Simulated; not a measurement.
Starting geometry of a relaxation: MnF2 (intended: SMILES [F][Mn][F]), positions of Mn1 and F3 exchanged.

```xyz
3

Mn     0.1677    -1.2753     1.1171
F     -0.2297     1.2720    -1.1093
F      0.0620     0.0033    -0.0077
```
Charge 0, spin multiplicity 6.

Does this structure survive relaxation with PBE/def2-TZVP, unrestricted, and what comes out?

After 5 energy evaluations the energy has fallen by 14.0 kcal/mol and it ends as a complex of FMn + F (closest contact F2···F3 2.2 Å). The end point (C∞v): minimum of the loosely bound pieces.

Final geometry:
```xyz
3

Mn     0.2206    -1.4333     1.2530
F     -0.2502     1.5359    -1.3416
F      0.0296    -0.1026     0.0886
```

Another start of this set ends 116.8 kcal/mol lower at this level (the intended structure, SMILES [F][Mn][F]; D∞h). <S²> is 9.39 against 8.75 for a pure state, so the energy is that of a mixture of spin states. The multiplicity was held at 6; other spin states were not compared, and one may lie lower. Which piece holds the spin is not read from the run. Distances between the pieces and their soft modes are only loosely converged. Bonds are judged by distance (1.2 times the sum of covalent radii, 1.32 for bridging hydrogen, 1.5 where pieces are held stiffly; atoms across a flat four-ring of two O, N, S or halogen bridges, and doubly bridged s-block atoms, are not joined).
